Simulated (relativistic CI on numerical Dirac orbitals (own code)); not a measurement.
Radial parameters of Bk⁵⁶⁺

Computed by Dirac-Coulomb-Breit CI, KLI orbitals optimised for each configuration, a model potential for QED, unscaled Slater integrals (own radial code, finite nucleus).

Slater integrals F^k, G^k are unscaled and averaged over j, outside the closed core [Ar] 3d10; ζ comes from projecting the Hamiltonian with its Breit term on Σ l·s of the shell.

- 4s2 4p6 4d5: F^2(4d,4d) = 346610, F^4(4d,4d) = 236160, ζ(4d) = 244220 cm⁻¹; <r>(4d) = 0.287, <r^2>(4d) = 0.09436 (bohr units).
- 4s2 4p6 4d4 4f: F^2(4d,4d) = 346430, F^4(4d,4d) = 236030, ζ(4d) = 243990, F^2(4d,4f) = 350880, F^4(4d,4f) = 227180, G^1(4d,4f) = 338290, G^3(4d,4f) = 239750, G^5(4d,4f) = 178160, ζ(4f) = 52179 cm⁻¹; <r>(4d) = 0.2872, <r^2>(4d) = 0.09448, <r>(4f) = 0.2629, <r^2>(4f) = 0.07796 (bohr units).
- 4s2 4p5 4d6: ζ(4p) = 2.085e+06, F^2(4d,4d) = 346550, F^4(4d,4d) = 236110, F^2(4p,4d) = 346000, G^1(4p,4d) = 424910, G^3(4p,4d) = 272600, ζ(4d) = 243620 cm⁻¹; <r>(4p) = 0.2863, <r^2>(4p) = 0.09327, <r>(4d) = 0.287, <r^2>(4d) = 0.09439 (bohr units).

Question: Give the Racah parameters of the d shell in 4s2 4p6 4d5.

Answer: B = F²/49 − 5F⁴/441 = 4396 cm⁻¹ and C = 35F⁴/441 = 18743 cm⁻¹.

Averages of the first 9 configurations, taken without configuration mixing, which lowers the lowest level and can move excited configurations by several eV; other configurations of the list can lie among them:

```
     Configuration  Parity  States  Average energy above the lowest level (eV)
       4s2 4p6 4d5    even     252                                       154.7
    4s2 4p6 4d4 4f     odd    2940                                       502.6
       4s2 4p5 4d6     odd    1260                                       598.3
     4s 4p6 4d5 4f     odd    7056                                      1387.5
           4p6 4d7    even     120                                      1937.6
           4p5 4d8     odd     270                                      2376.9
   4s2 4p6 4d3 5s2    even     120                                      2189.2
4s2 4p6 4d2 4f 5s2     odd     630                                      2535.3
 4s 4p6 4d3 4f 5s2     odd    3360                                      3421.8
```

Run time: the calculation behind this needed 0.83 s of wall time on one thread of Intel Xeon 6975P-C (Granite Rapids). The host was shared with other jobs.
